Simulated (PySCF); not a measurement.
The same groups moved round the core (furan fluoro+boryl). Isolated molecules, 0 K electronic values unless said otherwise. One relaxed conformer stands for each flexible species; it need not be the lowest. Strings in code marks are SMILES.

The four lowest singlet excitations (Tamm–Dancoff). All values below come from B3LYP-D3(BJ)/def2-TZVP // B3LYP-D3(BJ)/def2-SVP (PySCF). B3LYP has the VWN-RPA correlation part, as in Gaussian. Excitations are Tamm–Dancoff values on a coarser integration grid. The basis has no diffuse functions, so Rydberg states are missing or too high.

| state | energy (eV) | wavelength (nm) | oscillator strength |
|---|---|---|---|
| S1 | 4.85 | 255 | 0.357 |
| S2 | 5.57 | 223 | 0.216 |
| S3 | 5.58 | 222 | 0.000 |
| S4 | 6.13 | 202 | 0.002 |

### Question
Identify which member gives these states.
(A) `Bc1cc(F)co1`
(B) `Bc1ccoc1F`
(C) `Bc1coc(F)c1`
(D) `Bc1cocc1F`

### Answer
A, `Bc1cc(F)co1`
